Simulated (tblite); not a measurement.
Compound: C₇H₁₄GeO.
Numbering: `[CH:1]#[C:2][GeH2:3][O:4][CH2:5][C@@H:6]([CH3:7])[CH2:8][CH3:9]` (hydrogens: H10 on C1; H11, H12 on Ge3; H13, H14 on C5; H15 on C6; H16, H17, H18 on C7; H19, H20 on C8; H21, H22, H23 on C9)

Computed with GFN2-xTB (tblite), gas phase: L-BFGS steps from a force-field or distance-geometry start until the largest atomic force falls under 0.01 eV/Å.

Geometry at step 0:
```
atom  x, y, z in Å
C1      3.8983    1.4341    0.1765
C2      3.3341    0.3752    0.0585
Ge3     2.4772   -1.3062   -0.1000
O4      0.7218   -1.1049    0.2895
C5      0.0818   -0.5199   -0.7990
C6     -1.4021   -0.2396   -0.4809
C7     -2.1651   -1.5536   -0.3105
C8     -1.5675    0.6507    0.7821
C9     -0.9759    2.0425    0.6122
H10     4.3687    2.3724    0.2776
H11     2.6322   -1.8333   -1.5533
H12     3.1067   -2.3161    0.8824
H13     0.5676    0.4428   -1.0771
H14     0.1355   -1.1961   -1.6925
H15    -1.8484    0.3015   -1.3453
H16    -1.7784   -2.1293    0.5736
H17    -3.2444   -1.3492   -0.1398
H18    -2.0723   -2.1860   -1.2212
H19    -1.1145    0.1611    1.6707
H20    -2.6547    0.7640    0.9935
H21    -1.3623    2.5277   -0.3144
H22     0.1268    2.0046    0.5845
H23    -1.2701    2.6846    1.4884
```

Question: What forces act on the atoms?

Answer: 
```json
{"atom": "C1", "Fx (eV/Å)": "-0.185", "Fy (eV/Å)": "-0.169", "Fz (eV/Å)": "-0.024"}
{"atom": "C2", "Fx (eV/Å)": "0.245", "Fy (eV/Å)": "0.439", "Fz (eV/Å)": "-0.005"}
{"atom": "Ge3", "Fx (eV/Å)": "-0.009", "Fy (eV/Å)": "-0.855", "Fz (eV/Å)": "0.255"}
{"atom": "O4", "Fx (eV/Å)": "1.092", "Fy (eV/Å)": "-0.382", "Fz (eV/Å)": "-0.050"}
{"atom": "C5", "Fx (eV/Å)": "-0.788", "Fy (eV/Å)": "0.497", "Fz (eV/Å)": "-0.746"}
{"atom": "C6", "Fx (eV/Å)": "-0.145", "Fy (eV/Å)": "0.173", "Fz (eV/Å)": "0.224"}
{"atom": "C7", "Fx (eV/Å)": "-0.272", "Fy (eV/Å)": "-0.622", "Fz (eV/Å)": "0.358"}
{"atom": "C8", "Fx (eV/Å)": "-0.328", "Fy (eV/Å)": "-0.272", "Fz (eV/Å)": "0.104"}
{"atom": "C9", "Fx (eV/Å)": "-0.049", "Fy (eV/Å)": "0.774", "Fz (eV/Å)": "0.296"}
{"atom": "H10", "Fx (eV/Å)": "0.007", "Fy (eV/Å)": "-0.045", "Fz (eV/Å)": "-0.002"}
{"atom": "H11", "Fx (eV/Å)": "-0.141", "Fy (eV/Å)": "0.230", "Fz (eV/Å)": "0.444"}
{"atom": "H12", "Fx (eV/Å)": "-0.356", "Fy (eV/Å)": "0.386", "Fz (eV/Å)": "-0.212"}
{"atom": "H13", "Fx (eV/Å)": "-0.169", "Fy (eV/Å)": "-0.340", "Fz (eV/Å)": "0.003"}
{"atom": "H14", "Fx (eV/Å)": "-0.100", "Fy (eV/Å)": "0.427", "Fz (eV/Å)": "0.390"}
{"atom": "H15", "Fx (eV/Å)": "0.335", "Fy (eV/Å)": "-0.194", "Fz (eV/Å)": "0.352"}
{"atom": "H16", "Fx (eV/Å)": "-0.302", "Fy (eV/Å)": "0.548", "Fz (eV/Å)": "-0.888"}
{"atom": "H17", "Fx (eV/Å)": "0.697", "Fy (eV/Å)": "-0.164", "Fz (eV/Å)": "-0.103"}
{"atom": "H18", "Fx (eV/Å)": "-0.034", "Fy (eV/Å)": "0.408", "Fz (eV/Å)": "0.657"}
{"atom": "H19", "Fx (eV/Å)": "-0.171", "Fy (eV/Å)": "0.160", "Fz (eV/Å)": "-0.624"}
{"atom": "H20", "Fx (eV/Å)": "0.551", "Fy (eV/Å)": "-0.172", "Fz (eV/Å)": "-0.178"}
{"atom": "H21", "Fx (eV/Å)": "0.358", "Fy (eV/Å)": "-0.342", "Fz (eV/Å)": "0.674"}
{"atom": "H22", "Fx (eV/Å)": "-0.536", "Fy (eV/Å)": "0.075", "Fz (eV/Å)": "-0.079"}
{"atom": "H23", "Fx (eV/Å)": "0.299", "Fy (eV/Å)": "-0.558", "Fz (eV/Å)": "-0.847"}
```

The largest, 1.19 eV/Å, acts on C5 (O4 within 3 % of it); the rms over all components is 0.418 eV/Å. The forces sum to zero within rounding, as they must for an isolated molecule in no field.

Question: Give the force on C5 in Eh/bohr and in nN.

Answer: 1.194 eV/Å ÷ 51.422 = 0.02321 Eh/bohr, and 1.194 eV/Å × 1.602 = 1.91 nN.

Question: How far is this geometry from the end of the optimisation?

Answer: 0.339 eV above it, and 0.437 Å rms away after alignment. The bonds farthest from their final lengths, with half the difference of the two atoms' forces along the bond (positive lengthens):

| bond | now (Å) | final (Å) | force along bond (eV/Å) |
| --- | --- | --- | --- |
| Ge3–O4 | 1.809 | 1.742 | -0.54 |
| Ge3–H12 | 1.543 | 1.493 | -0.63 |
| Ge3–H11 | 1.554 | 1.511 | -0.28 |
| C9–H23 | 1.125 | 1.088 | -0.87 |
| C7–H16 | 1.124 | 1.087 | -0.80 |
| C9–H21 | 1.115 | 1.089 | -0.47 |

The angle farthest from its final value is Ge3–O4–C5, 108.9° against 127.1°.

Of the 6 listed bonds off by 0.010 Å or more, this force points towards the final length in 6.

What follows is the cost of the whole relaxation. The run took 2.9 s of wall time on Arm Neoverse N1, one thread (shared host).
